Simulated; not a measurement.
All-electron atom: the bismuth ion Bi+ in [Xe] 4f14 5d10 6s1.5 6p2.5 (fractional occupations, a model configuration).

Method: scalar-relativistic Kohn-Sham, PBE, spin-unpolarised, spherical densities, finite nucleus; Fermi nuclear charge, rms radius 5.5211 fm; computed with a radial shooting solver on a logarithmic mesh with Libxc functionals.

Energy parts (eV):
| part | energy |
|---|---|
| total | -585691.94 |
| kinetic | 663810.87 |
| electron-nucleus | -1462853.84 |
| Hartree | 224077.57 |
| exchange-correlation | -10726.54 |

Orbitals (lengths in bohr, moments of r in powers of bohr; <r^-3> diverges for s and p1/2):
orbital  occ.  eigenvalue (eV)  <r^-3>   <1/r>      <r^2>
1s          2        -90626.35       -   103.2  0.0003464
2s          2        -16292.06       -   24.25   0.005245
2p          6        -13943.93   31030   21.22   0.004486
3s          2        -3939.739       -   8.988    0.03370
3p          6        -3268.472    7232   8.110    0.03501
3d         10        -2592.679   871.3   7.603    0.02902
4s          2        -911.2349       -   3.877     0.1604
4p          6        -691.1784    1790   3.480     0.1841
4d         10        -439.1665   191.4   3.131     0.2059
4f         14        -161.6893   39.36   2.745     0.2321
5s          2        -166.7090       -   1.644     0.7735
5p          6        -104.9179   342.7   1.410      1.012
5d         10         -36.0407   24.39   1.067      1.744
6s        1.5         -22.6425       -  0.6068      5.024
6p        2.5         -11.8406   32.36  0.4547      8.726

The highest occupied level is 6p at -11.841 eV. The electron density at the nucleus is 3.213e+06 e/bohr^3 (large components only).

Run time: the run behind this needed 0.15 s of wall time on one thread (processor not recorded).
